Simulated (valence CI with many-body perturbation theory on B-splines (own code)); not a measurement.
## Isoelectronic trend, 49 electrons, Rn37+ to Og69+

Level of theory: relativistic CI+MBPT: three valence electrons over a frozen Dirac-Fock core [Kr] 4d10, a basis of 8 s, 8 p, 9 d, 9 f, 6 g, 3 h, 2 i functions for each j, with the one-electron correlation potential Σ1, the two-electron term Σ2, the three-electron term Σ3, Breit, model QED; selected CI, second order for the rest, scaled by the run's own slope (own B-spline code, finite nucleus). Basis and details of the method differ along the sequence, and some ions are missing.

Excitation energies in eV above the lowest level of each ion. Labels name the leading LS component, so a column can jump where levels mix; a blank means that no level of the computed list carries the label, and where several do, the lowest of them is shown. The ionisation energies from NIST are mostly theoretical or semi-empirical. By estimate, terms of the open shell hold to 2 to 4 % up to charges of about 25 and to about 1 % beyond; near the neutral end and where shells cross, configurations can be misplaced by 0.1 to 0.6 eV.

```json
{"Ion": "Rn37+", "Lowest level": "4f3 4I°_9/2", "IE (eV)": "1577.2", "IE, NIST (eV)": "1590 ± 70", "4f3 2G°_9/2": "11.63", "4f3 2D°_3/2": "24.21", "4f3 2K°_13/2": "19.65", "4f3 4G°_7/2": "16.42", "4f3 2L°_15/2": "22.80", "4f3 4D°_1/2": "18.76", "4f3 2H°_9/2": "26.76"}
{"Ion": "Ac40+", "Lowest level": "4f3 4I°_9/2", "IE (eV)": "1814.8", "IE, NIST (eV)": "1820 ± 90", "4f3 2G°_9/2": "13.94", "4f3 2D°_3/2": "28.98", "4f3 2K°_13/2": "23.90", "4f3 4G°_7/2": "19.28", "4f3 2L°_15/2": "", "4f3 4D°_1/2": "21.66", "4f3 2H°_9/2": "23.11"}
{"Ion": "Cm47+", "Lowest level": "4f3 4I°_9/2", "IE (eV)": "2430.1", "IE, NIST (eV)": "2410 ± 120", "4f3 2G°_9/2": "20.90", "4f3 2D°_3/2": "7.696", "4f3 2K°_13/2": "23.39", "4f3 4G°_7/2": "27.52", "4f3 2L°_15/2": "", "4f3 4D°_1/2": "29.97", "4f3 2H°_9/2": "32.66"}
{"Ion": "Es50+", "Lowest level": "4f3 4I°_9/2", "IE (eV)": "2719.9", "IE, NIST (eV)": "2680 ± 140", "4f3 2G°_9/2": "24.64", "4f3 2D°_3/2": "8.159", "4f3 2K°_13/2": "27.46", "4f3 4G°_7/2": "31.82", "4f3 2L°_15/2": "31.33", "4f3 4D°_1/2": "34.30", "4f3 2H°_9/2": "37.43"}
{"Ion": "No53+", "Lowest level": "4f3 4I°_9/2", "IE (eV)": "3025.3", "IE, NIST (eV)": "2950 ± 150", "4f3 2G°_9/2": "28.91", "4f3 2D°_3/2": "8.625", "4f3 2K°_13/2": "32.02", "4f3 4G°_7/2": "36.63", "4f3 2L°_15/2": "36.04", "4f3 4D°_1/2": "39.14", "4f3 2H°_9/2": "42.69"}
{"Ion": "Db56+", "Lowest level": "4f3 4I°_9/2", "IE (eV)": "3346.3", "IE, NIST (eV)": "", "4f3 2G°_9/2": "33.73", "4f3 2D°_3/2": "9.097", "4f3 2K°_13/2": "37.12", "4f3 4G°_7/2": "42.01", "4f3 2L°_15/2": "41.29", "4f3 4D°_1/2": "44.55", "4f3 2H°_9/2": "48.47"}
{"Ion": "Hs59+", "Lowest level": "4f3 4I°_9/2", "IE (eV)": "3683", "IE, NIST (eV)": "", "4f3 2G°_9/2": "39.16", "4f3 2D°_3/2": "9.574", "4f3 2K°_13/2": "42.80", "4f3 4G°_7/2": "47.98", "4f3 2L°_15/2": "47.12", "4f3 4D°_1/2": "50.55", "4f3 2H°_9/2": "54.84"}
{"Ion": "Rg62+", "Lowest level": "4f3 4I°_9/2", "IE (eV)": "4035.4", "IE, NIST (eV)": "", "4f3 2G°_9/2": "45.24", "4f3 2D°_3/2": "10.06", "4f3 2K°_13/2": "49.11", "4f3 4G°_7/2": "54.61", "4f3 2L°_15/2": "53.57", "4f3 4D°_1/2": "57.21", "4f3 2H°_9/2": "61.84"}
{"Ion": "Mc66+", "Lowest level": "4f3 4I°_9/2", "IE (eV)": "4529.8", "IE, NIST (eV)": "", "4f3 2G°_9/2": "54.43", "4f3 2D°_3/2": "10.71", "4f3 2K°_13/2": "58.58", "4f3 4G°_7/2": "64.54", "4f3 2L°_15/2": "63.23", "4f3 4D°_1/2": "67.19", "4f3 2H°_9/2": "72.23"}
{"Ion": "Og69+", "Lowest level": "4f3 4I°_9/2", "IE (eV)": "4918.8", "IE, NIST (eV)": "", "4f3 2G°_9/2": "62.20", "4f3 2D°_3/2": "11.21", "4f3 2K°_13/2": "66.55", "4f3 4G°_7/2": "72.86", "4f3 2L°_15/2": "71.34", "4f3 4D°_1/2": "75.55", "4f3 2H°_9/2": "80.89"}
```

**Question.** Does the computed ground configuration or its J change in this range?

**Answer.** No, it stays 4f3 with J = 9/2; its leading component is 69 % 4I° at the start and 53 % 4I° at the end, where the leading jj configuration holds 99 %.

Shares of the ionisation energy in eV, for some of the ions:

| Ion | Σ1 | Σ2 | Σ3 | Breit | QED |
| --- | --- | --- | --- | --- | --- |
| Rn37+ | 3.89 | 6.96 | 0.0418 | -0.386 | 0.123 |
| Cm47+ | 4.02 | 7.47 | 0.0482 | -0.917 | 0.207 |
| No53+ | 4.07 | 7.69 | 0.0506 | -1.36 | 0.271 |
| Hs59+ | 4.12 | 7.86 | 0.0521 | -1.91 | 0.347 |
| Mc66+ | 4.16 | 8.02 | 0.0528 | -2.70 | 0.448 |

Cost: 10 timed runs behind this took 74 s to 1.8 min of wall time each (median 85 s), on one thread of various Arm Neoverse and Intel Xeon processors. The hosts were shared with other jobs, which can slow a run.
